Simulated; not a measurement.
The HOMO–LUMO gap down a group: B to In

One atom is swapped for its congeners: CH4BO2 `CO[B]O`; CH4AlO2 `C[O][Al][OH]`; CH4GaO2 `C[O][Ga][OH]`; CH4InO2 `C[O][In][OH]`. All are doublets with charge 0.

Shapes, held fixed at every level: PBE0-D4/def2-TZVP. Flexible molecules stand in one conformer, not always the lowest. Programs: an electronic-structure code. Values in eV.

```json
{"level": "PBE-D4/def2-TZVPP", "CH4BO2": "2.30", "CH4AlO2": "1.50", "CH4GaO2": "1.14", "CH4InO2": "0.86"}
{"level": "r2SCAN-D4/def2-TZVPP", "CH4BO2": "3.31", "CH4AlO2": "2.25", "CH4GaO2": "1.89", "CH4InO2": "1.50"}
{"level": "B3LYP-D4/def2-TZVPP", "CH4BO2": "3.80", "CH4AlO2": "2.78", "CH4GaO2": "2.56", "CH4InO2": "2.25"}
{"level": "PBE0-D4/def2-TZVPP", "CH4BO2": "4.61", "CH4AlO2": "3.43", "CH4GaO2": "3.27", "CH4InO2": "2.85"}
{"level": "wB97X-V/def2-TZVPP", "CH4BO2": "8.55", "CH4AlO2": "7.19", "CH4GaO2": "7.34", "CH4InO2": "6.82"}
{"level": "wB97M-V/def2-TZVPP", "CH4BO2": "7.90", "CH4AlO2": "6.57", "CH4GaO2": "7.06", "CH4InO2": "6.60"}
```

At wB97M-V/def2-TZVPP the HOMO–LUMO gap isn't monotonic: it is largest for B and smallest for Al (7.90 and 6.57 eV). 1 of 6 levels show this order throughout; 1 agree on the largest and the smallest. Open shells run unrestricted unless RO is named. For atoms past krypton def2 sets carry core potentials with scalar relativity. Relativity is left out for Ga unless named. Orbital gaps aren't excitation energies, and the LUMO depends on the basis.

Cost: 24 timed runs behind this (inputs of 8 atoms) took 1.1 to 16 s of wall time each (median 4.7 s), on 2 to 4 threads of AMD EPYC 7R13 or Arm Neoverse V1 (where recorded). For example: PBE-D4/def2-TZVPP single point (4 runs), 1.1 to 5 s each; wB97M-V/def2-TZVPP single point (4 runs), 4 to 16 s each. Each time covers all that its run computed. Some hosts were shared, so the times are rough. The program was a development build.
